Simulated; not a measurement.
## C3H10O2Si: structure from calculated spectroscopic constants

These gas-phase data were calculated for one isomer of C3H10O2Si at r2SCAN-D4/def2-SVP (harmonic, unscaled wavenumbers; equilibrium rotational constants with average atomic masses):

```
rotational constants            : 3.342, 2.023, 1.934 GHz
all wavenumbers above 1500 cm⁻¹ : 3879, 3874, 3145, 3137, 3118, 3114, 3074, 3036, 3025, 3023
dipole moment                   : 0.08 D (PBE0/def2-SVPD)
```

Candidates:

(1) `CC[Si](C)(O)O`, a singlet
(2) `CCC[SiH](O)O`, a singlet

Q: Assign the data to one candidate and say why.

A: Candidate (1). No mode falls between 2000 and 2380 cm⁻¹, where the Si–H stretch of (2) would stand.

The same quantities for all candidates:

|  | rotational constants (GHz) | wavenumbers above 1500 cm⁻¹ | dipole (D) | E above the lowest, r2SCAN-D4/def2-SVP (kcal/mol) |
| --- | --- | --- | --- | --- |
| (1) | 3.342, 2.023, 1.934 | 3879, 3874, 3145, 3137, 3118, 3114, 3074, 3036, 3025, 3023 | 0.08 | 0.0 |
| (2) | 5.505, 1.375, 1.186 | 3881, 3873, 3123, 3117, 3074, 3055, 3024, 3020, 3009, 2237 | 0.67 | 11.5 |

Harmonic stretches to hydrogen usually lie a few per cent above observed fundamentals. Each candidate is one conformer. Programs: an electronic-structure code.

Cost: 6 timed runs behind this (inputs of 16 atoms) needed 18 s to 10 min of wall time each (median 2.1 min), on 2 threads of Intel Xeon at 2.5 GHz (Skylake/Cascade Lake). Launch command: `dft run input.yaml --threads 2 --pin off --max-ram 4350MiB --events-out events.jsonl --progress --plain --runs-dir runs`. The hosts were shared, so the times are rough. The program was a development build.
